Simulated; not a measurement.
The numbers below are computed, except where a source is named.
Ionisation of the fermium ion Fm23+, [Xe] 4f14 5d9, to Fm24+, [Xe] 4f14 5d8, under several functionals. Scalar-relativistic Kohn-Sham, spin-polarised, spherical densities, point nucleus; open shells are filled with parallel spins first (spin-orbit coupling, left out, can overturn this in heavy ions); a radial shooting solver on a logarithmic mesh with Libxc functionals.

functional                                        E(Fm23+) (hartree)  Exc (hartree)  IE (eV)  -e(HOMO) (eV)  <r> HOMO (bohr)  IE error (eV)
exchange-only LDA                                        -34523.4972      -502.1339   654.14         638.47           0.6781           +7.1
LDA (Slater exchange, Perdew-Zunger correlation)         -34532.7116      -511.3870   656.73         641.01           0.6777           +9.7
LDA (Slater exchange, Perdew-Wang correlation)           -34532.6910      -511.3657   656.71         641.00           0.6777           +9.7
BLYP                                                     -34551.3689      -529.7750   656.04         640.39           0.6779           +9.0

NIST Atomic Spectra Database: 647 eV (theoretical). Closest: exchange-only LDA. The Delta-SCF values span 2.59 eV, the total energies 27.87 hartree. The highest occupied level is 5d. Open shells are spherical and high-spin; term and fine-structure splittings are not resolved. Spin-orbit splitting is averaged out at the scalar-relativistic level.

Cost: 8 timed runs behind this took 0.31 to 0.33 s of wall time each (median 0.32 s), on one thread (processor not recorded).
